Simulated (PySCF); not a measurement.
Geometry (Å), atoms numbered from 1 in this order:
```xyz
29

Ti    0.093    0.002   -1.655
C    -1.528   -2.242    0.369
C    -0.696   -1.009    0.306
C     0.727   -0.953    0.359
C     1.645   -2.130    0.357
C     1.115    0.420    0.409
C     2.501    0.940    0.575
C    -0.067    1.210    0.343
C    -0.124    2.698    0.404
C    -1.185    0.327    0.263
C    -2.619    0.726    0.174
H    -1.775   -2.469    1.419
H    -1.003   -3.109   -0.053
H    -2.468   -2.126   -0.186
H     2.631   -1.864   -0.047
H     1.243   -2.944   -0.262
H     1.787   -2.521    1.378
H     2.626    1.918    0.092
H     2.732    1.059    1.647
H     3.243    0.259    0.138
H     0.763    3.157   -0.053
H    -0.174    3.033    1.454
H    -1.005    3.088   -0.122
H    -2.731    1.700   -0.319
H    -3.068    0.795    1.179
H    -3.202   -0.006   -0.403
Cl    2.155   -0.006   -2.465
Cl   -0.877    1.740   -2.629
Cl   -0.859   -1.735   -2.641
```

Geometry: PBE0-D3(BJ)/def2-SVP; GIAO absolute shieldings from PySCF 2.14, gas phase, non-relativistic, averaged over equivalent atoms.

At PBE0/pcSseg-1 (pcSseg-2 on Ti) (390 basis functions):
```
                                                      atoms  σ (ppm)
                                                        Ti1   -631.2
                                            C3/C4/C6/C8/C10     47.5
                                            C2/C5/C7/C9/C11    168.3
H12/H13/H14/H15/H16/H17/H18/H19/H20/H21/H22/H23/H24/H25/H26    29.02
                                             Cl27/Cl28/Cl29    279.2
```

What do these become at PBE/pcSseg-1 (pcSseg-2 on Ti)?

Results:


```json
{"atoms": "Ti1", "σ at PBE/pcSseg-1 (pcSseg-2 on Ti)": "-742.5", "change": "-111.3"}
{"atoms": "C3/C4/C6/C8/C10", "σ at PBE/pcSseg-1 (pcSseg-2 on Ti)": "45.4", "change": "-2.1"}
{"atoms": "C2/C5/C7/C9/C11", "σ at PBE/pcSseg-1 (pcSseg-2 on Ti)": "163.2", "change": "-5.1"}
{"atoms": "H12/H13/H14/H15/H16/H17/H18/H19/H20/H21/H22/H23/H24/H25/H26", "σ at PBE/pcSseg-1 (pcSseg-2 on Ti)": "28.96", "change": "-0.06"}
{"atoms": "Cl27/Cl28/Cl29", "σ at PBE/pcSseg-1 (pcSseg-2 on Ti)": "223.9", "change": "-55.3"}
```

The largest change is at Ti1 (Ti bonded to 5 C, 3 Cl). Cost: 390 basis functions.

Wall times with 29 atoms in the input: PBE/pcSseg-1 Ti:pcSseg-2 NMR shielding, 2.2 min; PBE0/pcSseg-1 Ti:pcSseg-2 NMR shielding, 2.4 min. They ran on 2 threads of Intel Xeon 6975P-C. The times give a sense of scale, and aren't a controlled comparison. The hosts were shared with other jobs, which can slow a run.
